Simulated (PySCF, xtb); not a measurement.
Ga(Cl)3(OH2) (Cl3GaH2O), SMILES O.[Cl][Ga]([Cl])[Cl] (of its parts, which are bonded in the computed structure), neutral, multiplicity 1.

GFN2-xTB run with xtb at its own geometry gives an orbital gap of 4.97 eV and a dipole moment of 4.86 D.

Geometry optimised at B3LYP-D3(BJ)/def2-SVP. The structure was generated by enumeration; whether it is a known compound was not checked.

Question: What does ωB97X/def2-TZVP in PySCF give? (The exact figures need the calculation; the answer reports its results.)

Answer: gap 12.23 eV (levels -11.36 and 0.87 eV), dipole 4.50 D.
